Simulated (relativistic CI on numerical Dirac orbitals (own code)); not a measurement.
Ts⁴⁰⁺: q coefficients and field-shift factors

Method of calculation: Dirac-Coulomb-Breit CI, separate exchange-only KLI orbitals for each configuration, derivatives by finite differences, unscaled Slater integrals, QED left out (own radial code, finite nucleus).

Configuration list (outside the closed core [Kr] 4d10 4f14): 5s²5p⁶5d⁹, 5s²5p⁶5d⁸5f, 5s²5p⁵5d¹⁰, 5s²5p⁶5d⁸6s, 5s²5p⁵5d⁹5f, 5s5p⁶5d¹⁰, 5s²5p⁶5d⁷5f6s, 5s²5p⁶5d⁷6s². Levels of other configurations are missing.

With x = (α/α₀)² − 1 an excitation energy changes as ω = ω₀ + qx; K = 2q/ω₀ is the relative enhancement. Terms are leading LS components, so labels can repeat. The field-shift factor is F = δν/δ⟨r²⟩ for the transition from the lowest level.

Lowest level 5s²5p⁶5d⁹ ²D5/2.

```tsv
Level	ω₀ (cm⁻¹)	q (cm⁻¹)	K	F (GHz/fm²)
5s²5p⁶5d⁹ ²D3/2	398522	405200	2.03	229
5s²5p⁶5d⁸5f ²F°5/2	1785816	-10660	-0.0119	470
5s²5p⁶5d⁸5f ⁴P°3/2	1792422	17730	0.0198	485
5s²5p⁶5d⁸5f ⁴F°7/2	1801441	-5500	-0.00611	478
5s²5p⁶5d⁸5f ²I°13/2	1819222	-12460	-0.0137	473
5s²5p⁶5d⁸5f ⁴G°9/2	1824551	-9397	-0.0103	482
5s²5p⁶5d⁸5f ²F°5/2	1826108	-5654	-0.00619	484
5s²5p⁶5d⁸5f ⁴H°11/2	1835011	-9569	-0.0104	480
5s²5p⁶5d⁸5f ²G°7/2	1850283	-8429	-0.00911	485
5s²5p⁶5d⁸5f ²D°3/2	1852015	-8899	-0.00961	498
5s²5p⁶5d⁸5f ²H°9/2	1867282	-11440	-0.0123	493
5s²5p⁶5d⁸5f ²P°1/2	1871614	-13380	-0.0143	498
5s²5p⁵5d¹⁰ ²P°3/2	1887119	312500	0.331	642
5s²5p⁶5d⁸5f ⁴I°15/2	1906675	77080	0.0809	555
5s²5p⁶5d⁸5f ²P°1/2	1908915	79130	0.0829	552
5s²5p⁶5d⁸5f ²G°9/2	1912619	77340	0.0809	558
5s²5p⁶5d⁸5f ²F°5/2	1919527	-3843	-0.004	502
5s²5p⁶5d⁸5f ⁴H°13/2	1922011	77820	0.081	562
5s²5p⁶5d⁸5f ²F°7/2	1936348	77540	0.0801	563
5s²5p⁶5d⁸5f ²H°11/2	1940991	74990	0.0773	573
5s²5p⁶5d⁸5f ²G°9/2	1967688	76510	0.0778	575
5s²5p⁶5d⁸5f ⁴G°11/2	1983438	77190	0.0778	573
5s²5p⁶5d⁸5f ²D°5/2	1985403	72350	0.0729	573
```

At this charge energies of transitions that change n are usually good to better than 1 %, and those within a shell (Δn = 0) to a few per cent.
